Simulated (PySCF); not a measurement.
Structure problem from calculated spectra and properties.

Elements present: C, H, O and Si. Monoisotopic mass: 146.0583 u.

- NMR, other nuclei: isotropic shieldings of nuclei other than C and H, by class: 266 (1 O), 364 (1 Si), 440 (1 Si) ppm [GIAO KT2/pcSseg-1]
- Polarisability: 117.4 au [CAM-B3LYP/def2-SVPD]
- 1H NMR: chemical shifts (computed TMS as zero) by class: 6.96 (1 H), 6.89 (1 H), 5.12 (1 H), 4.28 (3 H), 3.88 (1 H), 3.62 (1 H), 1.29 (3 H), 0.41 (3 H) ppm [GIAO KT2/pcSseg-1]
- 13C NMR: chemical shifts (computed TMS as zero) by class: 150.3 (1 C), 140.5 (1 C), 64.3 (1 C), 20.3 (1 C), -0.7 (1 C) ppm [GIAO KT2/pcSseg-1]
- Valence photoelectron: vertical ionisation energy: 9.71 eV [ΔSCF CAM-B3LYP/def2-SVPD]
- Dipole: 1.07 D [CAM-B3LYP/def2-SVPD]
- Rotational structure: rotational constants A, B, C: 1.335, 1.169, 0.790 GHz [PBE0-D3(BJ)/def2-SVP]
- UV, strongest line: among the 10 lowest singlet transitions: S2 at 6.35 eV (195 nm, f = 0.286) [TDDFT CAM-B3LYP/def2-SVPD]
- UV, first state: lowest singlet excitation: 5.57 eV (223 nm, f = 0.006) [TDDFT CAM-B3LYP/def2-SVPD]

The electronic properties come from PySCF, for the isolated species, density fitting. Levels stand in brackets. Isolated species at its PBE0-D3(BJ)/def2-SVP geometry (one conformer only). NMR values are class means; diastereotopic atoms form classes of their own.

Problem. Which formula fits the mass and the elements?

Solution. C5H14OSi2 (calculated 146.0583). No other formula that holds each of these elements comes within 0.0003 u with a fitting electron parity and a possible valence count.

Problem. What is the compound? Reason from the data.

Solution. Numbering: `[CH3:1][CH2:2][O:3][Si@H:4]([CH3:5])/[CH:6]=[CH:7]\[SiH3:8]`. Its formula, C5H14OSi2, gives 1 degree of unsaturation: 0 rings and 1 π bond in the structure found. 5 carbons fall into 5 classes; from least to most shielded: alkene CH carbon [C6] (150.3 ppm), alkene CH carbon [C7] (140.5 ppm), sp3 carbon bound to oxygen [C2] (64.3 ppm), methyl carbon [C1] (20.3 ppm), Si-methyl carbon [C5] (-0.7 ppm). Hydrogen classes from least to most shielded: 1 H on an alkene CH carbon, C7 (6.96 ppm), 1 H on an alkene CH carbon, C6 (6.89 ppm), 1 H on an oxygen-bound silicon, Si4 (5.12 ppm), 3 H on an SiH3 silicon, Si8 (4.28 ppm), 1 H on an sp3 carbon bound to oxygen, C2 (3.88 ppm), 1 H on an sp3 carbon bound to oxygen, C2 (3.62 ppm), 3 H on a methyl carbon, C1 (1.29 ppm), 3 H on an Si-methyl carbon, C5 (0.41 ppm, a mean of values up to 0.6 ppm apart in this geometry). The other shieldings belong to: 266 ppm, silyl ether oxygen [O3]; 364 ppm, oxygen-bound silicon [Si4]; 440 ppm, SiH3 silicon [Si8]. The first electron is taken from the HOMO, whose largest Löwdin shares are 0.29 on each of 2 atoms of one kind (alkene CH carbon), 0.08 on the silyl ether oxygen and 0.07 on the SiH3 silicon. The optimised geometry has point group C1 and is an asymmetric top. Structure: `CCO[Si@H](C)/C=C\[SiH3]`. Computed isomers that give other values at the same levels: `CCC[Si]1(O[SiH3])CC1` (13C chemical shifts (computed TMS as zero) by class: 20.2 (1 C), 19.6 (1 C), 16.0 (1 C), -0.5 (2 C) ppm); `CCO[Si@@H](C)/C=C/[SiH3]` (13C chemical shifts (computed TMS as zero) by class: 151.5 (1 C), 139.0 (1 C), 63.7 (1 C), 20.5 (1 C), -6.3 (1 C) ppm); `C=CC[Si](C)(C)O[SiH3]` (13C chemical shifts (computed TMS as zero) by class: 132.7 (1 C), 114.1 (1 C), 30.6 (1 C), -0.2 (2 C) ppm). The assignments are read from this structure; whether some other isomer fits the data as well wasn't checked. The mirror image fits equally.

The values belong to the conformer `[CH3:1][CH2:2][O:3][Si@H:4]([CH3:5])/[CH:6]=[CH:7]\[SiH3:8]`: C1–C2–O3–Si4 171°, C2–O3–Si4–C5 -165°, O3–Si4–C6–C7 33°.

Wall time of the runs with 22 atoms in the input: KT2/pcSseg-1 NMR shielding (4 runs), 95 s to 1.7 min each; PBE0-D3(BJ)/def2-SVP geometry optimisation, 6.3 min; TDDFT CAM-B3LYP/def2-SVPD, 19 min. They ran on one thread of Arm Neoverse N1. This isn't a like-for-like benchmark. The hosts were shared with other jobs.
